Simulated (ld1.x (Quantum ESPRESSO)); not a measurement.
Building the TM potential for titanium (LDA (PZ), scalar-relativistic).

titanium, norm-conserving Troullier–Martins (Kleinman–Bylander form), made with ld1.x (Quantum ESPRESSO) 7.5 (LDA (PZ), scalar-relativistic). Core [Ne], reference 3s2 3p6 3d2 4s2 4p0. Waves: 3p (bound): rc 1.65 bohr; 3d (bound): rc 1.65 bohr; 3s (bound): rc 0.95 bohr. Local part: the s channel. Core correction: none.

Occupied shells without a wave of their own: 4s. They enter only through the test configuration that unscreens the potential.

All-electron outer shells of the reference configuration (LDA (PZ), scalar-relativistic, ld1.x):

| shell | level (eV) | outermost node (bohr) | outermost maximum (bohr) |
| --- | --- | --- | --- |
| 2s | -535.48 | 0.09 | 0.27 |
| 2p | -443.98 | – | 0.22 |
| 3s | -62.26 | 0.40 | 0.87 |
| 3p | -38.78 | 0.37 | 0.90 |
| 4s | -4.60 | 1.25 | 2.88 |
| 3d | -4.46 | – | 0.97 |
| 4p | -1.54 | 1.39 | 3.80 |

Calculated quality:

```
Cutoffs needed           : 140 Ry and 230 Ry (the cutoffs (Ry, on a coarse ladder) from which the occupation-weighted sum of valence levels, in a spherical-Bessel basis at the reference potential, stays within 10 and 1 mRy of its value at 400 Ry)
Ghost test               : no extra level below or beside the all-electron valence levels (p, d, s, f tested) (spherical-Bessel basis up to 400 Ry, 20 bohr box)
Largest excitation error : -162 meV (all-electron minus pseudo) for 3s2 3p6 3d1 4s0 4p0, out of 7 test configurations
```

Generation and tests took about 1.5 s on one core of a shared server CPU.
